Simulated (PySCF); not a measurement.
All of these have the formula C3H7NOSi. The calculation used PySCF 2.14.0, density-fitted response routines, TDDFT CAM-B3LYP/def2-SVPD, vertical, gas phase, core orbitals frozen in the response. Geometries: GFN2-xTB; one conformer of each isolated species. Triplets are in the Tamm–Dancoff approximation.

Problem. Rank by computed lowest singlet excitation energy, highest first.
A. `C=N[C@@H]1OC[SiH2]1`
B. `N[Si@H]1C=CCO1`
C. `O[Si@H]1C=CCN1`
D. `C=NC[SiH2]C=O`

Solution. B (6.38 eV), C (6.00 eV), A (5.12 eV), D (3.18 eV).

| SMILES | S1 (eV) | α (au) | LUMO (eV) | f (S1) | HOMO (eV) | S1 mainly |
| --- | --- | --- | --- | --- | --- | --- |
| N[Si@H]1C=CCO1 | 6.38 | 67.5 | 0.97 | 0.013 | -8.81 | H→L (86%) |
| O[Si@H]1C=CCN1 | 6.00 | 67.8 | 0.84 | 0.035 | -8.33 | H→L (88%) |
| C=N[C@@H]1OC[SiH2]1 | 5.12 | 72.8 | 0.50 | 0.003 | -8.67 | H→L+1 (39%) |
| C=NC[SiH2]C=O | 3.18 | 74.7 | -0.35 | 0.001 | -8.27 | H→L (88%) |

H and L stand for HOMO and LUMO.

- `N[Si@H]1C=CCO1`: Löwdin shares by element: HOMO nitrogen 55%, silicon 13%, hydrogen 8% or more, carbon 8% or more (atoms not listed hold the other 17%); LUMO carbon 42% or more, silicon 17%, nitrogen 7% (atoms not listed hold the other 34%).
- `O[Si@H]1C=CCN1`: Löwdin shares by element: HOMO nitrogen 55%, carbon 13% or more, silicon 9%, hydrogen 5% or more (atoms not listed hold the other 18%); LUMO carbon 42% or more, silicon 18%, oxygen 14% (atoms not listed hold the other 27%).
- `C=N[C@@H]1OC[SiH2]1`: Löwdin shares by element: HOMO nitrogen 38%, oxygen 24%, carbon 20% or more (atoms not listed hold the other 18%); LUMO silicon 35%, hydrogen 19% or more, carbon 10% or more (atoms not listed hold the other 35%).
- `C=NC[SiH2]C=O`: Löwdin shares by element: HOMO oxygen 48%, carbon 19% or more, silicon 11%, hydrogen 9% or more; LUMO carbon 35% or more, oxygen 30%, silicon 13%, hydrogen 6% or more (atoms not listed hold the other 16%).

Run times: 4 timed runs behind this (TDDFT CAM-B3LYP/def2-SVPD; inputs of 13 atoms) took 38 to 54 s of wall time each, on one thread of Arm Neoverse N1 or Arm Neoverse V1. The hosts were shared with other jobs, which can slow a run.
